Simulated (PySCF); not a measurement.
# Solvent effects on NMR parameters

Geometry (Å), atoms numbered from 1 in this order:
```xyz
18

C     2.4750   -0.2692   -0.6668
P     1.4819   -0.0258    0.8302
O     1.7853    1.2177    1.6036
C    -0.2503   -0.1141    0.2988
C    -1.0580    0.9830    0.6137
C    -2.3960    1.0052    0.2301
C    -2.9114   -0.0827   -0.4645
F    -4.1856   -0.0702   -0.8418
C    -2.1308   -1.1920   -0.7778
C    -0.7947   -1.2022   -0.3918
H     2.2997    0.5836   -1.3385
H     2.2117   -1.2040   -1.1832
H     3.5385   -0.2899   -0.3876
H     1.6771   -1.2588    1.5272
H    -0.6122    1.8158    1.1646
H    -3.0468    1.8505    0.4612
H    -2.5816   -2.0270   -1.3168
H    -0.1793   -2.0742   -0.6326
```

GIAO PBE0/pcSseg-1 in PySCF 2.14.0 with density-fitted response routines on one PBE0-D3(BJ)/def2-SVP conformer, non-relativistic, equivalent nuclei averaged. Solvents enter as an IEF-PCM continuum (benzene with ε = 2.3, acetonitrile with ε = 35.7) around the gas-phase geometry. Shifts are referred to TMS, CFCl3 computed in the same medium.

Gas phase, δ in ppm: C7 172.6, C5/C10 138.3, C4 133.4, C6/C9 120.9, C1 19.5, F8 -104.6, H14 7.82, H15/H18 7.82, H16/H17 7.25, H11/H12/H13 1.42. Dipole moment 3.68 D.

(1) How does each δ change in the continuum?

(2) Which of the listed nuclei move most (in ppm), and what does the model miss? (N and O are left out, as their reference compounds move with the solvent too.)

Answers

(1) 
```
      atoms                                environment  Δδ, benzene  Δδ, acetonitrile
         C7           aromatic carbon bearing fluorine         +0.4              +0.9
     C5/C10                                aromatic CH         +0.5              +1.3
         C4                substituted aromatic carbon         +0.6              +1.4
      C6/C9                                aromatic CH         +0.7              +1.5
         C1                  methyl carbon bonded to P         +0.1              +0.3
         F8                              aryl fluorine         -1.7              -3.2
        H14  hydrogen on a phosphorus bonded to 2 C, O        +0.03             +0.10
    H15/H18                 hydrogen on an aromatic CH        +0.06             +0.16
    H16/H17                 hydrogen on an aromatic CH        +0.12             +0.26
H11/H12/H13    hydrogen on a methyl carbon bonded to P        +0.10             +0.22
```

Changes are relative to the gas phase. The dipole moment becomes 4.26 D in benzene, 5.11 D in acetonitrile.

(2) F8 (aryl fluorine, -3.2 ppm) in acetonitrile. A continuum only polarises the solute; specific hydrogen bonds, the anisotropy of aromatic solvents and changes of geometry or conformer are outside it.

Run times: 3 timed runs behind this (PBE0/pcSseg-1 NMR shielding; inputs of 18 atoms) took 39 to 50 s of wall time each, on one thread of Arm Neoverse V1. The hosts were shared with other jobs, which can slow a run.
